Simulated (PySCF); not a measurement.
Someone meant to run PBE/6-31+G* (PySCF) on HS (SMILES [SH]), doublet, at a GFN2-xTB geometry.

The PySCF input:
```python
from pyscf import gto, scf, dft

mol = gto.M(
    atom='''
S    -0.000000   -0.000000   -0.078263
H     0.000000    0.000000    1.252213
''',
    basis='6-31+g*',
    charge=0,
    spin=1,
    verbose=4,
)

mf = dft.UKS(mol)
mf.xc = 'pbe,lyp'
mf.kernel()
```

What the program printed (banner, timings and long lists left out):

```
PySCF version 2.14.0

[INPUT] verbose = 4
[INPUT] num. atoms = 2
[INPUT] num. electrons = 17
[INPUT] charge = 0
[INPUT] spin (= nelec alpha-beta = 2S) = 1
[INPUT] symmetry False subgroup None
[INPUT] Mole.unit = angstrom
[INPUT] Symbol           X                Y                Z      unit          X                Y                Z       unit  Magmom
[INPUT]  1 S      0.000000000000   0.000000000000  -0.078263000000 AA    0.000000000000   0.000000000000  -0.147895635687 Bohr   0.0
[INPUT]  2 H      0.000000000000   0.000000000000   1.252213000000 AA    0.000000000000   0.000000000000   2.366339619620 Bohr   0.0

nuclear repulsion = 6.36376407745799
number of shells = 12
number of NR pGTOs = 59
number of NR cGTOs = 24
basis = 6-31+g*
ecp = {}

******** <class 'pyscf.dft.uks.UKS'> ********
method = UKS
initial guess = minao
damping factor = 0
level_shift factor = 0
DIIS = <class 'pyscf.scf.diis.CDIIS'>
diis_start_cycle = 1
diis_space = 8
diis_damp = 0
SCF conv_tol = 1e-09
SCF conv_tol_grad = None
SCF max_cycles = 50
direct_scf = True
direct_scf_tol = 1e-13
number electrons alpha = 9  beta = 8
XC library pyscf.dft.libxc version 7.1.2
    S. Lehtola, C. Steigemann, M. J. T. Oliveira, and M. A. L. Marques,  SoftwareX 7, 1–5 (2018)
XC functionals = pbe,lyp
    J. P. Perdew, K. Burke, and M. Ernzerhof,  Phys. Rev. Lett. 77, 3865 (1996)
    J. P. Perdew, K. Burke, and M. Ernzerhof,  Phys. Rev. Lett. 78, 1396 (1997)
    C. Lee, W. Yang, and R. G. Parr,  Phys. Rev. B 37, 785 (1988)
    B. Miehlich, A. Savin, H. Stoll, and H. Preuss,  Chem. Phys. Lett. 157, 200 (1989)
radial grids:
    Treutler-Ahlrichs [JCP 102, 346 (1995); DOI:10.1063/1.469408] (M4) radial grids

becke partition: Becke, JCP 88, 2547 (1988); DOI:10.1063/1.454033
pruning grids: <function nwchem_prune>
grids dens level: 3
symmetrized grids: False
atomic radii adjust function: <function treutler_atomic_radii_adjust>
small_rho_cutoff = 0
Set gradient conv threshold to 3.16228e-05
tot grids = 28688
init E= -398.542783398247

cycle= 1 E= -398.577844983045  delta_E= -0.0351  |g|= 0.0697  |ddm|= 0.954

cycle= 2 E= -398.57377667692  delta_E= 0.00407  |g|=  0.1  |ddm|= 1.05
cycle= 3 E= -398.581646359488  delta_E= -0.00787  |g|= 0.0276  |ddm|=    1
cycle= 4 E= -398.582060229234  delta_E= -0.000414  |g|= 0.0174  |ddm|= 0.0294
cycle= 5 E= -398.582270309278  delta_E= -0.00021  |g|= 0.0079  |ddm|= 0.0161
cycle= 6 E= -398.582325343532  delta_E= -5.5e-05  |g|= 0.00145  |ddm|= 0.0103
cycle= 7 E= -398.582327291569  delta_E= -1.95e-06  |g|= 0.000117  |ddm|= 0.0024
cycle= 8 E= -398.58232730342  delta_E= -1.19e-08  |g|= 4.84e-05  |ddm|= 0.000277
cycle= 9 E= -398.582327305205  delta_E= -1.78e-09  |g|= 8.05e-06  |ddm|= 7.22e-05
cycle= 10 E= -398.582327305273  delta_E= -6.8e-11  |g|= 1.81e-06  |ddm|= 1.72e-05
Extra cycle  E= -398.582327305275  delta_E= -2.27e-12  |g|= 1.38e-06  |ddm|= 5.75e-06
converged SCF energy = -398.582327305275  <S^2> = 0.75204565  2S+1 = 2.0020446
```

### Question
Why isn't this the intended calculation, and what should change?

### Answer
The correlation part of another functional was typed. The run ends without an error, but with the wrong result: -398.58233 Eh against -398.54112 Eh for the correct input (-25.86 kcal/mol). Signs: functional in use pbe,lyp in place of pbe. Mend: 'pbe'.
```diff
 mf = dft.UKS(mol)
-mf.xc = 'pbe,lyp'
+mf.xc = 'pbe'
 mf.kernel()
```
